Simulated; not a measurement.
## One arrangement of a pair

The pair of CH₃F (SMILES CF, atoms 1–5) and Si₄H₁₀O (SMILES [SiH3][Si](O)([SiH3])[SiH3], atoms 6–20), both closed shells, in one local arrangement (a lower one may exist), relaxed at PBE0-D4/def2-TZVP:

```csv
atom,x (Å),y (Å),z (Å)
C1,0.5022,0.2508,-3.4309
F2,0.1457,-0.5827,-2.3886
H3,0.4250,-0.3064,-4.3661
H4,1.5286,0.5881,-3.2759
H5,-0.1757,1.1062,-3.4442
Si6,-0.6507,-1.3500,2.7900
Si7,-0.0180,0.3462,1.2895
O8,0.3280,1.7739,2.0828
Si9,1.9815,-0.3032,0.2626
Si10,-1.8202,0.6496,-0.1852
H11,-1.8324,-0.9254,3.5942
H12,-1.0209,-2.5735,2.0266
H13,0.4501,-1.6908,3.7329
H14,-0.3911,2.1809,2.5693
H15,2.3843,0.6227,-0.8299
H16,1.8403,-1.6798,-0.2784
H17,3.0595,-0.3058,1.2902
H18,-1.5029,1.5892,-1.2948
H19,-2.2936,-0.6439,-0.7414
H20,-2.9397,1.2541,0.5973
```

Computed with an electronic-structure code (basis: def2-TZVPPD, with def2-QZVPPD for the basis limit); correlated methods freeze the cores. B3LYP uses VWN-RPA correlation. Extrapolation: Hartree–Fock as exp(−7.88 √X), correlation as X^−2.97. Interaction energies count from these two fragments, frozen as in the pair, with the counterpoise correction; negative means bound.

(1) What is the interaction energy by CCSD(T) at an estimated basis limit (MP2 extrapolated from triple and quadruple zeta, plus CCSD(T) − MP2 in triple zeta)? (To be estimated.)

No T1 diagnostic of these runs exceeds 0.015.

Answers

(1) By the calculation: -2.98 kcal/mol. Hartree–Fock alone gives 0.29 kcal/mol at the basis limit, so without correlation the pair would not bind at this distance. It counts from the two fragments frozen as in the pair.

The same quantity by other methods in triple zeta, and each one's difference from that estimate:
| method | E_int (kcal/mol) | difference |
| --- | --- | --- |
| PBE-D4 | -2.80 | 0.18 |
| revPBE-D4 | -2.21 | 0.77 |
| BLYP-D4 | -2.55 | 0.43 |
| r2SCAN-D4 | -2.87 | 0.11 |
| B97M-V | -3.17 | -0.19 |
| PBE0-D4 | -2.75 | 0.23 |
| B3LYP-D4 | -2.86 | 0.12 |
| HSE06-D4 | -2.70 | 0.28 |
| wB97X-V | -3.14 | -0.16 |
| wB97M-V | -3.22 | -0.24 |
| B2PLYP | -1.24 | 1.74 |
| HF | 0.31 | 3.29 |
| MP2 | -2.55 | 0.43 |
| CCSD | -2.17 | 0.81 |
| CCSD(T) | -2.62 | 0.36 |
Differences are method less estimate.

For scale, one of the runs: CCSD(T)/def2-TZVPPD, 530 basis functions (an equivalent command: `dft run in.yaml --threads 4 --backend cuda`). Time: 44 s of wall clock on 4 CPU threads and a share of one NVIDIA H100; the host was shared. Peak host memory: 3 GiB.
